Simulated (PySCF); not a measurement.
B(F)2(OH)(HOMe) (CH₅BF₂O₂), SMILES OC.OB(F)F (of its parts, which are bonded in the computed structure), neutral, multiplicity 1.

Geometry: PBE-D3(BJ)/def2-SVP. The structure was generated by enumeration; whether it is a known compound was not checked. Other conformers were not sampled.

Calculation: PySCF with PBE-D3(BJ)/def2-SVP.

Frequencies are harmonic and unscaled.

**Question.** Estimate the vibrational spectrum. (Estimate from the structure and the level; the computed values follow.)

**Answer.** 
```csv
mode,ν (cm⁻¹),IR (km/mol),moving atoms (share of kinetic energy)
1,65,3.5,"O 31 %, H 28 %, C 26 %, F 15 %"
2,156,0.6,"C 34 %, F 31 %, H 18 %, O 11 %"
3,161,8.5,"H 87 %, O 9 %"
4,200,52.6,"O 45 %, F 26 %, B 13 %, H 11 %"
5,255,13.5,"O 41 %, H 30 %, F 27 %"
6,305,22.8,"O 49 %, F 26 %, H 14 %, C 9 %"
7,412,58.0,"H 72 %, F 15 %, O 10 %"
8,439,33.9,"F 49 %, H 24 %, O 19 %"
9,457,17.9,"F 55 %, O 24 %, H 12 %, B 9 %"
10,584,310.1,"B 53 %, F 22 %, O 16 %, H 8 %"
11,608,58.0,"H 65 %, O 19 %"
12,819,71.0,"F 57 %, O 32 %"
13,968,121.8,"H 72 %, O 13 %, F 10 %"
14,1037,77.9,"H 62 %, O 22 %, C 14 %"
15,1039,13.1,"C 37 %, H 35 %, O 26 %"
16,1135,0.2,"H 76 %, C 18 %"
17,1286,33.0,"H 63 %, C 14 %, B 12 %, O 9 %"
18,1328,314.6,"B 61 %, H 18 %, F 14 %"
19,1363,295.7,"B 64 %, H 17 %, O 12 %"
20,1404,31.6,"H 80 %, C 9 %, B 8 %"
21,1421,1.0,H 92 %
22,1433,9.7,H 96 %
23,2972,33.4,H 97 %
24,3067,17.1,"H 90 %, C 10 %"
25,3107,2.0,"H 90 %, C 10 %"
26,3686,67.7,H 94 %
27,3777,60.8,H 94 %
```
